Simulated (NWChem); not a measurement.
```csv
,SMILES,formula,geometry optimised at
A,O[SiH2][SiH3],Si2H6O,PBE0/def2-SVP
B,C[O][Mg][NH2],CH5MgNO,PBE0/def2-SVP
C,[AlH2][O][SiH3],AlSiH5O,B3LYP/6-31G* (spherical d)
D,F[Si@@](Cl)(O)C,CH4ClFOSi,PBE0/def2-SVP
```

### Question
Rank by lowest singlet excitation energy, lowest first, as NWChem gives it at B3LYP/6-31+G*, full TDDFT. Flexible species stand in one conformer each, which need not be the lowest.

### Answer
B (3.75 eV), C (5.45 eV), A (5.84 eV), D (7.59 eV)
